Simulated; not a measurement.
Reactions of C₂H₆F₂Si (`CC(F)[SiH2]F`).

Program: an electronic-structure code. Geometries: PBE0-D4/def2-TZVP. ΔE: electronic, gas phase. CCSD(T)/CBS is the MP2 limit (def2-TZVPP, def2-QZVPP) plus CCSD(T) − MP2 in def2-TZVPP, frozen cores. This one scheme is used for every species. DFT in def2-TZVPP. Triplets are unrestricted, without spin–orbit coupling. Elements past krypton have def2 core potentials. For I, In outer-core shells are correlated without core-valence functions, which leaves a few kJ/mol of doubt a bond. One conformer a species, not always the lowest. Close contacts that the SMILES don't draw, and that count in the energies: In···F 2.49 Å in `CC(F)[SiH2][CH2][InH2]`.

```csv
reaction,r2SCAN-D4 (kJ/mol),HF/CBS(def2) (kJ/mol),CCSD(T)/CBS(def2) (kJ/mol)
`CC(F)[SiH2]F` + HCl → `F[SiH2]C(F)Cl` + CH₄,16,25,23
`CC(F)[SiH2]F` + `[SiH3]SCS` → `CSCS[SiH3]` + `FC[SiH2]F`,10,15,10
`CC(F)[SiH2]F` + `[CH3][InH2]` → `CC(F)[SiH2][CH2][InH2]` + H–F,87,128,75
`CC(F)[SiH2]F` → `FC[SiH2]F` + `[CH2]` (triplet),428,299,449
`CC(F)[SiH2]F` + `F[SiH](F)S` → `F[SiH2]S[SiH](F)F` + `CCF`,-94,-94,-92
`CC(F)[SiH2]F` + `[SiH3]OCI` → `F[SiH2]OCI` + `CC(F)[SiH3]`,-19,-19,-20
```

Largest T1 diagnostic: 0.013, for `CC(F)[SiH2][CH2][InH2]`.

Wall-clock times of runs on species here: PBE0-D4/def2-TZVP vibrational analysis (14 runs), 1.2 s to 3.5 min each. They ran on 2 to 4 threads of AMD EPYC 7R13 or Arm Neoverse V1 (where recorded), plus one NVIDIA H100 GPU for one of the runs. Some shared hosts and GPUs; development build.
